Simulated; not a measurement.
Values are calculated unless marked as measured or tabulated.
All-electron atom: Ac18+ in [Xe] 4f14 5d3.

Level of theory: non-relativistic Kohn-Sham, LB94 model potential, spin-polarised, spherical densities, point nucleus; open shells are filled with parallel spins first (spin-orbit coupling, left out, can overturn this in heavy ions); relativity is left out, which matters for an element this heavy (a radial shooting solver on a logarithmic mesh with Libxc functionals).

Energy parts (hartree):
part                   energy
kinetic            23652.5953
electron-nucleus  -55141.4403
Hartree             8270.3202
(The LB94 potential has no energy functional, so no total or exchange-correlation energy is given.)

Orbitals (lengths in bohr, moments of r in powers of bohr; <r^-3> diverges for s and p1/2; r(90%) holds 90 % of the orbital's charge):
| orbital | occ. | eigenvalue (hartree) | r(90%) | <r^2> | <r^-3> | <r> |
|---|---|---|---|---|---|---|
| 1s down | 1 | -3467.401 | 0.0302 | 0.0003852 | - | 0.01698 |
| 1s up | 1 | -3467.399 | 0.0302 | 0.0003852 | - | 0.01698 |
| 2s up | 1 | -608.7968 | 0.109 | 0.005927 | - | 0.07114 |
| 2s down | 1 | -608.7830 | 0.109 | 0.005927 | - | 0.07114 |
| 2p up | 3 | -589.0350 | 0.0967 | 0.004353 | 25470 | 0.06000 |
| 2p down | 3 | -589.0278 | 0.0967 | 0.004353 | 25470 | 0.05999 |
| 3s up | 1 | -161.8093 | 0.258 | 0.03586 | - | 0.1775 |
| 3s down | 1 | -161.8045 | 0.258 | 0.03586 | - | 0.1775 |
| 3p up | 3 | -152.1460 | 0.250 | 0.03276 | 5724 | 0.1684 |
| 3p down | 3 | -152.1379 | 0.250 | 0.03276 | 5723 | 0.1684 |
| 3d up | 5 | -134.0513 | 0.225 | 0.02485 | 1039 | 0.1461 |
| 3d down | 5 | -134.0338 | 0.225 | 0.02486 | 1038 | 0.1461 |
| 4s up | 1 | -49.83917 | 0.542 | 0.1632 | - | 0.3812 |
| 4s down | 1 | -49.82757 | 0.542 | 0.1634 | - | 0.3814 |
| 4p up | 3 | -45.42317 | 0.548 | 0.1642 | 1447 | 0.3811 |
| 4p down | 3 | -45.41163 | 0.548 | 0.1645 | 1444 | 0.3813 |
| 4d up | 5 | -37.20362 | 0.557 | 0.1640 | 240.6 | 0.3781 |
| 4d down | 5 | -37.19267 | 0.558 | 0.1643 | 240.2 | 0.3784 |
| 4f up | 7 | -25.87921 | 0.566 | 0.1567 | 60.99 | 0.3664 |
| 4f down | 7 | -25.87203 | 0.567 | 0.1569 | 60.91 | 0.3667 |
| 5s up | 1 | -20.21409 | 1.07 | 0.6502 | - | 0.7646 |
| 5s down | 1 | -20.18584 | 1.07 | 0.6467 | - | 0.7624 |
| 5p up | 3 | -18.46220 | 1.11 | 0.6968 | 383.2 | 0.7903 |
| 5p down | 3 | -18.42727 | 1.11 | 0.6929 | 388.2 | 0.7879 |
| 5d up | 3 | -15.35334 | 1.21 | 0.8096 | 57.44 | 0.8495 |
| 5d down | 0 | -15.30705 | 1.21 | 0.8051 | 58.32 | 0.8468 |

The highest occupied level is 5d up at -417.79 eV. The spin density at the nucleus is -2.668 e/bohr^3 (1s 0.137, 2s -1.321, 3s 0.660, 4s 2.739, 5s -4.882). The electron density at the nucleus is 5.084e+05 e/bohr^3. For comparison, the ionisation energy in NIST's Atomic Spectra Database is 416 eV (theoretical). In exact Kohn-Sham theory the highest level is minus the ionisation energy, but local and semilocal functionals leave it too shallow, through self-interaction and a potential that decays too fast; potentials with the right tail come closer. Spin moment in Bohr magnetons: 3. Summed over all electrons, <r^2> = 13.60 bohr^2, which gives a Langevin (diamagnetic) susceptibility term of -10.8 x 10^-6 cm^3/mol. The density falls to 0.001 e/bohr^3 at r = 1.88 bohr.

Cost: the run behind this took 0.23 s on one thread (processor not recorded).
